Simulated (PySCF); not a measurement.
C₄H₃BO, SMILES B(O)(C#C)C#C. Atoms are numbered in the order given.

```xyz
9

B     -0.4248    -0.0094     0.0000
C      0.3814     1.3017     0.0000
C      1.0137     2.3564     0.0000
H      1.5782     3.2799     0.0000
C      0.2942    -1.3641     0.0000
C      0.9079    -2.4289     0.0000
H      1.4411    -3.3705     0.0000
O     -1.7929     0.0037     0.0000
H     -2.1356     0.9172     0.0000
```
Charge 0, spin multiplicity 1.

Geometry: PBE-D3(BJ)/def2-SVP. One conformer was computed; it need not be the lowest.

All values below come from PBE/def2-TZVP run with PySCF.

ESP charges are fitted to the potential on shells at 1.4 to 2.0 van der Waals radii. Atomic charges (e):

| atom | ESP fit | IAO | Mulliken | meta-Löwdin |
|---|---|---|---|---|
| B1 | 0.53 | 0.31 | 0.15 | 0.23 |
| C2 | -0.23 | -0.15 | 0.00 | -0.12 |
| C3 | -0.29 | -0.18 | -0.26 | -0.15 |
| H4 | 0.29 | 0.21 | 0.17 | 0.18 |
| C5 | -0.05 | -0.12 | 0.03 | -0.10 |
| C6 | -0.39 | -0.17 | -0.27 | -0.15 |
| H7 | 0.31 | 0.21 | 0.17 | 0.18 |
| O8 | -0.58 | -0.47 | -0.32 | -0.44 |
| H9 | 0.41 | 0.37 | 0.32 | 0.36 |

Computed Mayer and Wiberg (Löwdin basis) orders of the bonds:
| bond | Mayer | Wiberg |
|---|---|---|
| B1–C2 | 1.10 | 1.21 |
| C2–C3 | 2.75 | 2.85 |
| C3–H4 | 0.98 | 0.92 |
| B1–C5 | 1.07 | 1.21 |
| C5–C6 | 2.78 | 2.84 |
| C6–H7 | 0.99 | 0.92 |
| B1–O8 | 1.42 | 1.98 |
| O8–H9 | 0.87 | 0.93 |
